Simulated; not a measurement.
F+, 8 electrons, occupied as [He] 2s2 2p4.

Calculated with a radial shooting solver on a logarithmic mesh with Libxc functionals: scalar-relativistic Kohn-Sham, r2SCAN, spin-polarised, spherical densities, finite nucleus; open shells are filled with parallel spins first; meta-GGA in the generalised Kohn-Sham scheme; Fermi nuclear charge, rms radius 2.8976 fm.

Energy parts (hartree):
part                      energy
total                  -99.14502
kinetic                 99.10343
electron-nucleus      -232.39531
Hartree                 43.99242
exchange-correlation    -9.84556

Orbitals (lengths in bohr, moments of r in powers of bohr; r(max) is where P^2 peaks; r(90%) holds 90 % of the orbital's charge):
orbital  occ.  eigenvalue (hartree)     <r>  r(90%)  r(max)
1s up       1             -25.39891  0.1764   0.316  0.1144
1s down     1             -25.31960  0.1757   0.314  0.1143
2s up       1              -1.88117  0.9492    1.51  0.7466
2s down     1              -1.69519  0.9766    1.56  0.7592
2p up       3              -1.13709  0.9592    1.63  0.6767
2p down     1              -0.94013   1.018    1.75  0.7023

The highest occupied level is 2p down at -25.582 eV. The density falls to 0.001 e/bohr^3 at r = 2.72 bohr. Spin moment in Bohr magnetons: 2. The spin density at the nucleus is 0.065 e/bohr^3 (1s -0.967, 2s 1.032).

Cost: the run behind this took 0.11 s of wall time on one thread (processor not recorded).
